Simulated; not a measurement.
The numbers below are computed, except where a source is named.
Ra46+, 42 electrons, occupied as [Ar] 3d10 4s2 4p5.5 4d6.5 (fractional occupations, a model configuration).

Level of theory: Dirac Kohn-Sham, LDA (Slater exchange, Perdew-Wang correlation), spin-unpolarised, spherical densities, point nucleus; open shells fill j = l - 1/2 first (a radial shooting solver on a logarithmic mesh with Libxc functionals).

Energy parts (hartree):
part                       energy
total                 -23609.1441
kinetic                28594.2075
electron-nucleus      -56973.2782
Hartree                 5107.9263
exchange-correlation    -337.9998

Orbitals (lengths in bohr, moments of r in powers of bohr):
orbital  occ.  eigenvalue (hartree)  <1/r>      <r^2>
1s1/2       2             -3900.732  113.7  0.0002961
2s1/2       2             -782.0644  28.48   0.004394
2p1/2       2             -756.1124  28.39   0.003055
2p3/2       4             -643.1207  21.65   0.004224
3s1/2       2             -252.7954  10.50    0.02794
3p1/2       2             -241.2433  10.39    0.02518
3p3/2       4             -214.9730  8.628    0.03103
3d3/2       4             -196.6838  8.511    0.02333
3d5/2       6             -191.2103  8.141    0.02488
4s1/2       2             -112.9057  4.904     0.1143
4p1/2       2             -107.7985  4.819     0.1121
4p3/2     3.5             -99.49086  4.213     0.1310
4d3/2       4             -91.52275  4.090     0.1232
4d5/2     2.5             -89.81182  3.963     0.1284

The highest occupied level is 4d5/2 at -2443.9 eV. Summed over all electrons, <r^2> = 2.231 bohr^2, which gives a Langevin (diamagnetic) susceptibility term of -1.77 x 10^-6 cm^3/mol.

Time and hardware: the run behind this took 0.14 s (wall time) on one thread (processor not recorded).
